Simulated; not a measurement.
SiHMe2(N(SiMe3)2) (C₈H₂₅NSi₃). Charge 0, multiplicity 1. Geometry r2SCAN-D4/def2-SVP; atoms count from 1.

```xyz
37

Si   -0.7273   -1.7277    0.6046
H     0.3753   -2.6417    1.0371
C    -1.8798   -1.4677    2.0687
H    -2.3178   -2.4235    2.4011
H    -2.7109   -0.7861    1.8252
H    -1.3305   -1.0310    2.9183
C    -1.6290   -2.6413   -0.7731
H    -2.6271   -2.2348   -0.9902
H    -1.7574   -3.6950   -0.4727
H    -1.0419   -2.6299   -1.7059
N     0.0329   -0.2141    0.1089
Si    1.7905   -0.0477    0.3077
C     2.2958    1.7507    0.5722
C     2.4254   -0.9531    1.8342
C     2.6638   -0.7316   -1.2128
Si   -0.9020    1.0983   -0.6268
C    -2.6319    0.5401   -1.1262
C    -0.0843    1.6904   -2.2191
C    -1.1284    2.5299    0.5754
H     1.9203    2.1245    1.5388
H     1.9709    2.4503   -0.2115
H     3.3977    1.7926    0.6120
H     1.7990   -0.7484    2.7185
H     3.4431   -0.5912    2.0599
H     2.4801   -2.0438    1.7054
H     2.3808   -0.1800   -2.1239
H     3.7608   -0.6786   -1.1113
H     2.3933   -1.7896   -1.3678
H    -2.6130   -0.1888   -1.9508
H    -3.1782    1.4284   -1.4868
H    -3.2225    0.1117   -0.3011
H    -0.0380    0.8656   -2.9497
H    -0.6811    2.5010   -2.6704
H     0.9389    2.0711   -2.0826
H    -1.7796    3.3051    0.1370
H    -0.1791    3.0098    0.8551
H    -1.6087    2.1756    1.5029
```

Single mean-field runs in def2-TZVP are fitted with def2-universal-jkfit.

Question: Estimate the Mulliken populations of the heavy atoms from the PBE0/def2-TZVP orbitals of the program.

Answer: 
| atom | charge (e) |
| --- | --- |
| Si1 | 0.25 |
| C3 | -0.46 |
| C7 | -0.49 |
| N11 | -0.20 |
| Si12 | 0.29 |
| C13 | -0.49 |
| C14 | -0.50 |
| C15 | -0.45 |
| Si16 | 0.26 |
| C17 | -0.52 |
| C18 | -0.46 |
| C19 | -0.44 |
Mulliken values depend strongly on the basis.

Question: And the Mayer bond orders between heavy atoms (over 0.3)?

Answer: Si1–C3 1.00 (1.88 Å); Si1–C7 0.98 (1.88 Å); Si1–N11 1.06 (1.76 Å); N11–Si12 1.03 (1.78 Å); N11–Si16 1.04 (1.77 Å); Si12–C13 0.99 (1.89 Å); Si12–C14 1.01 (1.88 Å); Si12–C15 0.98 (1.88 Å); Si16–C17 1.00 (1.89 Å); Si16–C18 1.00 (1.89 Å); Si16–C19 0.97 (1.88 Å).
